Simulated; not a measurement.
```yaml
crystal:
  periodic: [false, false, false]
  atoms:
    - {symbol: W, position_ang: [0.002178, -0.164383, -0.252087]}
    - {symbol: P, position_ang: [-0.015802, 0.116423, 2.224991]}
    - {symbol: H, position_ang: [1.059758, 0.789728, 2.890724]}
    - {symbol: H, position_ang: [-1.104424, 0.783322, 2.875756]}
    - {symbol: C, position_ang: [0.015942, -0.111398, -2.289045]}
    - {symbol: O, position_ang: [0.023630, -0.046662, -3.449583]}
    - {symbol: C, position_ang: [2.065750, -0.175660, -0.166499]}
    - {symbol: O, position_ang: [3.223566, -0.180068, -0.094636]}
    - {symbol: C, position_ang: [-2.062360, -0.171278, -0.195344]}
    - {symbol: O, position_ang: [-3.221063, -0.173225, -0.139446]}
    - {symbol: C, position_ang: [0.005618, 1.912509, -0.317221]}
    - {symbol: O, position_ang: [0.007804, 3.068878, -0.373360]}
    - {symbol: C, position_ang: [0.000098, -2.246514, -0.316720]}
    - {symbol: O, position_ang: [-0.000703, -3.401682, -0.397508]}
basis:
  gaussian: {orbitals: def2-TZVPD, initial_orbitals: start.molden}
magnetization: {spin_polarized: true, initial_magnetization: 1}
hamiltonian: {xc: pbe0, dispersion: d4}
scf: {omitted_lower_state_checks: [starts]}
output: {orbitals: {seedname: orbitals}}
```

The file start.molden holds the orbitals of an earlier run on this structure, at another level or in another basis.

```sh
$ dft run in.yaml --threads 4 --pin off --events-out ev --progress --plain --max-ram 6963MiB
```

**Question.** Does this run fit into the memory that it is given?

**Answer.** No. It has 489 basis functions, and the program plans for 8 GiB where 7 GiB are given.

Timing: the PBE0-D4/def2-TZVPD single point behind this (14 atoms in its input) lasted 15 s of wall time on 4 threads of Arm Neoverse V1. The host was shared, so the time is rough. The program was a development build.
